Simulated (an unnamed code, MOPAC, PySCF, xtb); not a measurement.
Dimer: PH3 (SMILES P) (first 4 atoms) with HI (SMILES I); geometry from B3LYP-D3(BJ)/def2-TZVP, rigid monomers moved along the line of their centres of mass till P1···H6 is 2.97 Å.
(charge 0, multiplicity 1):
```xyz
6

P     -0.496    -0.553     0.414
H     -1.848    -0.670     0.010
H     -0.162     0.400    -0.579
H     -0.054    -1.666    -0.342
I      0.647     0.021     4.831
H      0.246    -0.184     3.263
```

Interaction energies are E(AB) − E(A) − E(B) at the monomers' geometry in the complex; basis-set methods are counterpoise corrected. Rows marked so take none.

Correlated levels freeze the cores. Filled d and f shells under p-block atoms count as core. CBS: X⁻³ extrapolation of the correlation energy, Hartree–Fock from the larger set. Rows in 3-21G carry no dispersion term and start afresh at each structure; the Pople sets are all-electron and without relativity. The state reached by PM7 isn't checked; PM7 holds dispersion and hydrogen-bond terms.

Codes used: unnamed code (Gaussian orbitals); MOPAC for PM7 (differences of heats of formation); PySCF for 3-21G rows, the dispersion terms; xtb for the GFN methods.  In def2 rows elements past Kr take small-core potentials, without spin–orbit coupling.

| level | interaction energy (kJ/mol) |
|---|---|
| PM7 | -6.2 |
| GFN2-xTB | -11.2 |
| PBE-D3(BJ)/def2-TZVPPD | -11.3 |
| PBE-D4/def2-TZVPPD | -11.1 |
| B3LYP/3-21G (no counterpoise) | -10.7 |
| B3LYP-D3(BJ)/def2-TZVPPD | (withheld) |
| MP2/def2-TZVPPD | -8.4 |
| SCS-MP2/def2-SVPD | (withheld) |
| MP2/CBS(def2-TZVPPD, def2-QZVPPD) + ΔCCSD(T)/def2-TZVPPD | -8.2 |

Problem. Fill in the missing entries.

Solution. 
- B3LYP-D3(BJ)/def2-TZVPPD, interaction energy (kJ/mol): -9.8
- SCS-MP2/def2-SVPD, interaction energy (kJ/mol): -6.6

The unnamed code is a quantum-chemistry and plane-wave program.
